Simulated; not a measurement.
## Molecular dynamics of C3H12OSi2

Input file:

```yaml
crystal:
  periodic: [false, false, false]
  atoms:
    - { symbol: C, position_ang: [0.717921, -2.44812, -0.896987] }
    - { symbol: O, position_ang: [0.026044, -1.165941, -0.681783] }
    - { symbol: C, position_ang: [0.774679, -0.455878, 0.383356] }
    - { symbol: C, position_ang: [0.06661, 0.919128, 0.628094] }
    - { symbol: Si, position_ang: [0.145129, 2.012295, -0.917616] }
    - { symbol: Si, position_ang: [-1.702391, 0.674427, 1.26141] }
    - { symbol: H, position_ang: [0.738786, -3.087635, 0.022105] }
    - { symbol: H, position_ang: [0.152053, -2.98487, -1.689619] }
    - { symbol: H, position_ang: [1.775615, -2.31581, -1.240778] }
    - { symbol: H, position_ang: [1.845924, -0.3005, 0.080016] }
    - { symbol: H, position_ang: [0.794218, -1.06483, 1.328205] }
    - { symbol: H, position_ang: [0.640966, 1.427629, 1.427336] }
    - { symbol: H, position_ang: [1.510404, 2.07292, -1.419919] }
    - { symbol: H, position_ang: [-0.723132, 1.508289, -1.969612] }
    - { symbol: H, position_ang: [-0.2826, 3.361856, -0.577451] }
    - { symbol: H, position_ang: [-2.23513, 1.952215, 1.71206] }
    - { symbol: H, position_ang: [-1.709376, -0.251338, 2.385156] }
    - { symbol: H, position_ang: [-2.573321, 0.157262, 0.218026] }
basis:
  gaussian: { orbitals: STO-3G }
hamiltonian:
  xc: pbe
md:
  timestep: 1.0
  n_steps: 467
  ensemble: nvt_nose_hoover
  temperature: 1000.0
  initial_velocities: maxwell_boltzmann
  seed: 964822
scf:
  lower_state_search: "off"
```

Command:

```bash
$ dft run input.yaml --threads 1 --pin off --max-ram 2048MiB --backend cpu --events-out ev --progress --plain --runs-dir out
```

It starts from a relaxed structure.

Output, in part (step lines, the closing report, with atoms numbered from 0):

```
md step     0: t =     0.00 fs  T =  1000.0 K  F+E_penalty+E_count = -20843.81825442 eV  E_kin = 2.068160 eV  conserved = -20841.75009444 eV  (13 SCF iters)
md step     1: t =     1.00 fs  T =   894.2 K  F+E_penalty+E_count = -20843.58235088 eV  E_kin = 1.849251 eV  conserved = -20841.73310478 eV  (18 SCF iters)
md step     2: t =     2.00 fs  T =   678.2 K  F+E_penalty+E_count = -20843.10803381 eV  E_kin = 1.402639 eV  conserved = -20841.70544058 eV  (18 SCF iters)
md step     3: t =     3.00 fs  T =   532.4 K  F+E_penalty+E_count = -20842.79859290 eV  E_kin = 1.101128 eV  conserved = -20841.69761883 eV  (18 SCF iters)
md step     4: t =     4.00 fs  T =   516.1 K  F+E_penalty+E_count = -20842.77857832 eV  E_kin = 1.067462 eV  conserved = -20841.71146528 eV  (18 SCF iters)
md step     5: t =     5.00 fs  T =   543.7 K  F+E_penalty+E_count = -20842.85075170 eV  E_kin = 1.124436 eV  conserved = -20841.72696669 eV  (18 SCF iters)
md step     6: t =     6.00 fs  T =   504.8 K  F+E_penalty+E_count = -20842.77563354 eV  E_kin = 1.044108 eV  conserved = -20841.73257513 eV  (18 SCF iters)
md step     7: t =     7.00 fs  T =   374.3 K  F+E_penalty+E_count = -20842.48867701 eV  E_kin = 0.774173 eV  conserved = -20841.71597693 eV  (18 SCF iters)
[... lines left out ...]
md step   464: t =   464.00 fs  T =  1429.3 K  F+E_penalty+E_count = -20841.84245219 eV  E_kin = 2.955960 eV  conserved = -20841.70507186 eV  (18 SCF iters)
md step   465: t =   465.00 fs  T =  1440.4 K  F+E_penalty+E_count = -20841.86024539 eV  E_kin = 2.978903 eV  conserved = -20841.70181672 eV  (18 SCF iters)
md step   466: t =   466.00 fs  T =  1248.3 K  F+E_penalty+E_count = -20841.44283525 eV  E_kin = 2.581733 eV  conserved = -20841.68312671 eV  (18 SCF iters)
md step   467: t =   467.00 fs  T =   980.0 K  F+E_penalty+E_count = -20840.85785335 eV  E_kin = 2.026713 eV  conserved = -20841.65434156 eV  (18 SCF iters)
Total energy: -20840.85788245 eV, -765.8874007393 hartree
Atom 0 at    -0.137929    -2.252483    -0.826661 Å, force    -1.409482    -2.995836     3.484995 eV/Å
Atom 1 at     0.924636    -1.300707    -0.911051 Å, force     0.734435     0.940812    -3.033372 eV/Å
Atom 2 at     1.079422    -0.417232     0.244593 Å, force     3.403574    -0.830315     0.463428 eV/Å
Atom 3 at     0.111046     0.873427     0.571856 Å, force    -0.546415    -3.943676    -1.556327 eV/Å
Atom 4 at    -0.103710     2.002800    -0.891763 Å, force     0.755154     1.911473    -1.458690 eV/Å
Atom 5 at    -1.600970     0.647862     1.405392 Å, force    -2.281527     0.142029    -1.464540 eV/Å
Atom 6 at    -1.098683    -1.828370    -0.405526 Å, force     0.150498     0.028394    -0.655490 eV/Å
Atom 7 at    -0.333965    -2.795448    -1.785654 Å, force     0.275601     0.815819    -0.200114 eV/Å
Atom 8 at     0.034603    -3.209820    -0.046819 Å, force     0.190779     2.397901    -1.579806 eV/Å
Atom 9 at     2.334896    -0.039101     0.121764 Å, force    -4.347867    -0.757780     0.256247 eV/Å
Atom 10 at     1.163857    -1.261381     0.993689 Å, force    -0.397614     1.412681     1.461878 eV/Å
Atom 11 at     0.721657     1.256320     1.317272 Å, force     1.753354     2.158047     1.978000 eV/Å
Atom 12 at     0.925713     3.049685    -0.872631 Å, force     0.056142    -0.342389     0.140194 eV/Å
Atom 13 at    -0.098617     1.629828    -2.368921 Å, force    -0.306689    -0.392673     1.628072 eV/Å
Atom 14 at    -1.279930     2.756632    -0.525286 Å, force    -0.468084     0.070340    -0.430511 eV/Å
Atom 15 at    -2.053927     2.088588     1.951810 Å, force     0.890051    -2.678466    -0.139242 eV/Å
Atom 16 at    -1.898397    -0.730130     1.992551 Å, force     0.751451     1.602757     0.603188 eV/Å
Atom 17 at    -2.600558     0.455020     0.295858 Å, force     0.796638     0.460881     0.502091 eV/Å
Dipole moment:    -0.057333    -0.030114     0.306485 e Å
```

The steps, from the saved trajectory:

| time (fs) | T (K) | potential energy less start (eV) | conserved less start (meV/atom) |
| --- | --- | --- | --- |
| 0 | 1000 | 0.000 | 0.00 |
| 17 | 607 | 0.846 | 1.09 |
| 34 | 331 | 1.483 | 2.34 |
| 51 | 573 | 1.043 | 1.58 |
| 68 | 378 | 1.567 | 2.60 |
| 85 | 527 | 1.386 | 2.01 |
| 102 | 633 | 1.314 | 2.58 |
| 119 | 559 | 1.584 | 2.68 |
| 136 | 691 | 1.416 | 2.30 |
| 153 | 834 | 1.220 | 2.58 |
| 170 | 881 | 1.199 | 1.58 |
| 187 | 811 | 1.467 | 2.34 |
| 204 | 619 | 2.004 | 4.12 |
| 221 | 905 | 1.491 | 2.09 |
| 238 | 648 | 2.189 | 3.99 |
| 255 | 703 | 2.206 | 4.17 |
| 272 | 837 | 2.034 | 3.03 |
| 289 | 803 | 2.256 | 3.84 |
| 306 | 1386 | 1.155 | 1.81 |
| 323 | 808 | 2.543 | 4.71 |
| 340 | 1217 | 1.812 | 3.31 |
| 357 | 1242 | 1.866 | 2.21 |
| 374 | 968 | 2.573 | 3.97 |
| 391 | 949 | 2.713 | 4.01 |
| 408 | 991 | 2.687 | 2.43 |
| 425 | 1025 | 2.732 | 4.26 |
| 442 | 795 | 3.289 | 5.40 |
| 459 | 1141 | 2.592 | 4.27 |

All steps were run. The conserved energy wandered by up to 6.8 meV per atom (net 5.3 meV per atom), which is poor conservation. A run of 0.47 ps of so small a system gives no equilibrium averages. Limits of this set-up: minimal basis.

The same pairs are bonded in the first frame and the last. Pairs count as bonded within 1.25 times the sum of covalent radii (0.12 Å more for H–H).

Last frame:

```xyz
18
Properties=species:S:1:pos:R:3
C -0.138 -2.252 -0.827
O 0.925 -1.301 -0.911
C 1.079 -0.417 0.245
C 0.111 0.873 0.572
Si -0.104 2.003 -0.892
Si -1.601 0.648 1.405
H -1.099 -1.828 -0.406
H -0.334 -2.795 -1.786
H 0.035 -3.210 -0.047
H 2.335 -0.039 0.122
H 1.164 -1.261 0.994
H 0.722 1.256 1.317
H 0.926 3.050 -0.873
H -0.099 1.630 -2.369
H -1.280 2.757 -0.525
H -2.054 2.089 1.952
H -1.898 -0.730 1.993
H -2.601 0.455 0.296
```

Time of the run: 28 min on 1 thread of Arm Neoverse V1, with other jobs on the host, peak memory 0.091 GiB.
